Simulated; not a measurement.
# Cost against result

Saddle point of CH$_{7}$ClOSi, singlet (SiH₃Cl ([SiH3][Cl]) + CH₄O ([CH3][OH]) → CH₆OSi ([CH3][O][SiH3]) + HCl; bonds formed: Si1–O7, Cl2–H6; bonds broken: Si1–Cl2, H6–O7), PBE0-D4/def2-TZVP structure:

```xyz
11
angstrom
Si -0.7203 1.1166 -0.3218
Cl 1.1754 1.4959 -1.8070
H -1.4850 0.7379 -1.5283
H -1.5811 0.5485 0.7811
H -0.6079 2.5349 0.0684
H 1.2880 0.1167 -0.4766
O 0.5982 -0.0398 0.2399
C 0.3770 -1.3883 0.6752
H 0.2154 -2.0386 -0.1850
H 1.2470 -1.7084 1.2456
H -0.5068 -1.3757 1.3087
```

Barriers are electronic and count from the start structure reached by relaxing down the imaginary mode.

Basis: as named in each row; cores frozen in the correlated methods. B3LYP uses VWN-RPA correlation. Extrapolation: Hartree–Fock as exp(−7.88 √X), correlation as X^−2.97.

Times are rough, for one single point on 4 threads of a shared host (Arm Neoverse V2).

The estimate by CCSD(T) at an estimated basis limit (MP2 extrapolated from triple and quadruple zeta, plus CCSD(T) − MP2 in triple zeta) is 18.09 kcal/mol.

| method | basis | time (s) | barrier (kcal/mol) | method less estimate |
| --- | --- | --- | --- | --- |
| HF | STO-3G | under 1 | 23.16 | 5.06 |
| PBE-D4 | STO-3G | under 1 | -2.08 | -20.17 |
| SPW92 | def2-SVP | under 1 | 8.76 | -9.34 |
| B3LYP-D4 | 6-31G | under 1 | 9.90 | -8.19 |
| PBE-D4 | def2-SVP | under 1 | 15.98 | -2.11 |
| PBE0-D4 | def2-SVP | under 1 | 17.56 | -0.53 |
| SPW92 | def2-TZVPP | 1 | 8.41 | -9.68 |
| PBE-D4 | def2-TZVPP | 2 | 15.56 | -2.53 |
| BLYP-D4 | def2-TZVPP | 2 | 17.37 | -0.73 |
| B3LYP-D4 | def2-TZVPP | 2 | 18.12 | 0.03 |
| BHLYP-D4 | def2-TZVPP | 2 | 19.45 | 1.36 |
| PBE0-D4 | def2-TZVPP | 3 | 16.79 | -1.30 |
| CAM-B3LYP-D4 | def2-TZVPP | 3 | 17.79 | -0.30 |
| CCSD(T) | def2-SVP | 3 | 24.20 | 6.10 |
| wB97M-V | def2-SVP | 4 | 18.33 | 0.23 |
| r2SCAN-D4 | def2-TZVPP | 4 | 16.44 | -1.65 |
| r2SCAN0-D4 | def2-TZVPP | 4 | 17.15 | -0.94 |
| B2PLYP | def2-TZVPP | 4 | 18.76 | 0.66 |
| RPA on PBE | def2-TZVPP | 4 | 20.10 | 2.00 |
| PBE-QIDH | def2-TZVPP | 5 | 17.52 | -0.57 |
| wB97X-V | def2-TZVPP | 6 | 18.69 | 0.59 |
| wB97M-V | def2-TZVPP | 8 | 17.69 | -0.40 |
| B97M-V | def2-TZVPP | 8 | 18.65 | 0.55 |
| MP2 | def2-QZVPP | 22 | 17.39 | -0.71 |
| CCSD(T) | def2-TZVPP | 110 | 19.12 | 1.03 |

All methods are single points on the PBE0-D4 structures; a negative value means that the method puts the saddle structure below the start.

No T1 diagnostic of these runs exceeds 0.011.

The step is the kind of ligand exchange by which a precursor binds to a hydroxyl group, or is hydrolysed, in atomic layer deposition of oxides.

Labels in which every atom is bracketed show which atoms are joined, not bond orders.
